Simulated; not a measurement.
Total energies of C$_{4}$H$_{9}$Cl$_{3}$Ge (`C[C](C)(C)[Ge]([Cl])([Cl])[Cl]`).

Z-matrix (Å, degrees):
```
C
C 1 1.523
H 1 1.092 2 111.9
H 1 1.095 2 109.0 3 119.1
H 1 1.092 2 111.9 3 -121.9
C 2 1.523 1 111.1 3 178.8
C 2 1.523 1 111.1 3 -57.0
Ge 2 1.969 1 107.8 3 60.9
H 6 1.092 2 111.9 1 -57.0
H 6 1.092 2 111.9 1 -178.9
H 6 1.095 2 109.0 1 62.1
H 7 1.092 2 111.9 1 57.0
H 7 1.095 2 109.0 1 -62.1
H 7 1.092 2 111.9 1 178.8
Cl 8 2.143 2 111.8 1 179.8
Cl 8 2.143 2 111.8 1 -60.2
Cl 8 2.143 2 111.8 1 59.8
```

The species carries charge 0 and has multiplicity 1. Correlated methods include outer-core shells of Ge, which these sets cover unevenly. Scalar relativity is left out up to krypton. All single points use the PBE0-D4/def2-TZVP geometry. Basis def2-TZVPP.

RPA on PBE orbitals: Hartree–Fock energy of these orbitals -3610.72806 Eh, correlation -2.47909 Eh (frozen core).

```json
{"functional": "revPBE", "energy without D4 (Eh)": "-3615.22973", "D4 term (kJ/mol)": "-157.5"}
{"functional": "BLYP", "energy without D4 (Eh)": "-3615.64146", "D4 term (kJ/mol)": "-124.9"}
{"functional": "r2SCAN", "energy without D4 (Eh)": "-3615.51279", "D4 term (kJ/mol)": "-15.7"}
{"functional": "B97M-V", "energy without D4 (Eh)": "-3614.97443", "D4 term (kJ/mol)": "–"}
{"functional": "B3LYP", "energy without D4 (Eh)": "-3615.79479", "D4 term (kJ/mol)": "-94.8"}
{"functional": "r2SCANh", "energy without D4 (Eh)": "-3615.49618", "D4 term (kJ/mol)": "-16.8"}
{"functional": "r2SCAN0", "energy without D4 (Eh)": "-3615.47345", "D4 term (kJ/mol)": "-18.6"}
{"functional": "HSE06 (plane-wave form)", "energy without D4 (Eh)": "-3614.76485", "D4 term (kJ/mol)": "-48.4"}
{"functional": "BHLYP", "energy without D4 (Eh)": "-3615.58025", "D4 term (kJ/mol)": "-76.5"}
{"functional": "CAM-B3LYP", "energy without D4 (Eh)": "-3615.76955", "D4 term (kJ/mol)": "-53.1"}
{"functional": "LC-ωPBE", "energy without D4 (Eh)": "-3614.95980", "D4 term (kJ/mol)": "–"}
{"functional": "ωB97X-V", "energy without D4 (Eh)": "-3615.27593", "D4 term (kJ/mol)": "–"}
{"functional": "B2PLYP", "energy without D4 (Eh)": "-3614.79694", "D4 term (kJ/mol)": "–"}
{"functional": "PBE-QIDH", "energy without D4 (Eh)": "-3614.20961", "D4 term (kJ/mol)": "–"}
```

(1) Give the same for LDA (SPW92), PBE, PBE0, ωB97M-V. (Estimate.)

B3LYP takes the VWN-RPA correlation (the form of Gaussian; ORCA's B3LYP/G). HSE06 is the plane-wave form, built on full-range PBE exchange. The double hybrids freeze the cores in their second-order part.

Results:

(1) Computed: 
```json
{"functional": "LDA (SPW92)", "energy without D4 (Eh)": "-3606.59923", "D4 term (kJ/mol)": "–"}
{"functional": "PBE", "energy without D4 (Eh)": "-3614.59897", "D4 term (kJ/mol)": "-59.1"}
{"functional": "PBE0", "energy without D4 (Eh)": "-3614.79712", "D4 term (kJ/mol)": "-51.4"}
{"functional": "ωB97M-V", "energy without D4 (Eh)": "-3615.44058", "D4 term (kJ/mol)": "–"}
```

LC-ωPBE has ω = 0.4 bohr⁻¹.

Wall-clock times of runs on this molecule (17 atoms): PBE0-D4/def2-TZVPP single point, 5.5 s; B97M-V/def2-TZVPP single point, 7 s; LC-wPBE/def2-TZVPP single point, 8.6 s; wB97X-V/def2-TZVPP single point, 9 s; wB97M-V/def2-TZVPP single point, 12 s; PBE0-D4/def2-TZVP relaxation, 12 s. They ran on one NVIDIA H100 GPU, with 4 threads of AMD EPYC 7R13. The hosts and some GPUs were shared, so the times are rough. The program was a development build.
